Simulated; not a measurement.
Someone proposes this structure and relaxes it. Ge2H10Si2 (intended: SMILES [SiH3][SiH]([GeH3])[GeH3]), every atom displaced at random, sigma 0.30 A.

```xyz
14

Si     0.2461     1.7753    -0.9679
Si    -0.1256     0.3418     0.6316
Ge    -1.9253    -1.4262    -0.1323
Ge     2.3540    -0.8574     1.0257
H     -0.8193     3.3400    -0.7606
H     -0.0889     1.2282    -2.5593
H      0.7941     2.6832    -0.5479
H     -0.8665     0.7656     1.8585
H     -2.8407    -0.2879     1.0015
H     -1.8956    -1.8600    -1.5887
H     -1.7370    -2.0558     1.4542
H      1.7391    -1.9772     1.1517
H      3.3315    -0.1962     0.6700
H      1.8341    -1.4733    -1.2367
```
Charge 0, spin multiplicity 1.

Problem. Where does a relaxation with PBE0/def2-TZVP, restricted take it?

Solution. After 17 energy evaluations the energy has fallen by 1197.2 kJ/mol and the intended bonds are there. Against the start: Newly counted as bonds: Si1–H5 (1.90 → 1.49 Å), Si1–H6 (1.72 → 1.49 Å), Si2–Ge4 (2.78 → 2.38 Å), Ge3–H9 (1.85 → 1.54 Å), Ge4–H14 (2.40 → 1.54 Å). The end point (Cs): minimum.

Final geometry:
```xyz
14

Si    -0.0236     2.0340    -0.9424
Si    -0.0419     0.2688     0.5922
Ge    -1.9285    -1.1412     0.2210
Ge     1.9717    -0.9984     0.4349
H     -1.2698     2.8393    -0.8306
H      0.0681     1.4907    -2.3245
H      1.1440     2.9252    -0.7044
H     -0.1380     0.8285     1.9722
H     -3.2395    -0.3461     0.3480
H     -1.8643    -1.7472    -1.1917
H     -1.9550    -2.2926     1.2410
H      1.9667    -2.1539     1.4507
H      3.1989    -0.1121     0.7098
H      2.1112    -1.5949    -0.9763
```

Another start of this set ends 23.56 kJ/mol lower at this level ([SiH3][GeH]([SiH3])[GeH3]; Cs). Bonds are judged by distance (1.2 times the sum of covalent radii, 1.32 for bridging hydrogen, 1.5 where pieces are held stiffly; atoms across a flat four-ring of two O, N, S or halogen bridges, and doubly bridged s-block atoms, are not joined).
